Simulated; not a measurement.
Reactions of `FC1[SiH2][Se]1`.

Calculated with an electronic-structure code (gas phase, PBE0-D4/def2-TZVP geometries, no zero-point term in ΔE). CBS: MP2 limit from def2 TZ/QZ plus the TZ coupled-cluster correction, frozen cores. This one scheme is used for every species, atoms too. No spin–orbit coupling; open shells (•) take unrestricted orbitals. Spin–orbit coupling would lower the free atoms: a little for C, F, Si; clearly for Se. Bonds to Se are less sure, by a few kJ/mol each and by 10 to 20 or more in all where they break to atoms, as the def2 sets lack core-valence functions. Scalar relativity is left out up to krypton.

Problem. Order these by ΔE at CCSD(T)/CBS, lowest first. (Best estimate.)
A. `FC1[SiH2][Se]1` + H₂ → `C1[SiH2][Se]1` + H–F
B. `FC1[SiH2][Se]1` + BH₃ → `BC1[SiH2][Se]1` + H–F
C. `FC1[SiH2][Se]1` → `F[SiH]1C[Se]1`
D. `FC1[SiH2][Se]1` → C• + F• + 3 H• + Se• + Si•

Solution. C (-237.9 kJ/mol), B (-157.0 kJ/mol), A (-128.6 kJ/mol), D (+2286.8 kJ/mol).

Largest T1 diagnostic: 0.012, for `FC1[SiH2][Se]1`.

Wall-clock times of runs on species here: PBE0-D4/def2-TZVP vibrational analysis (6 runs), 0.15 s to 2.2 min each. They ran on 2 threads of AMD EPYC 7B13 or Arm Neoverse V1 (where recorded). Some shared hosts; development build.
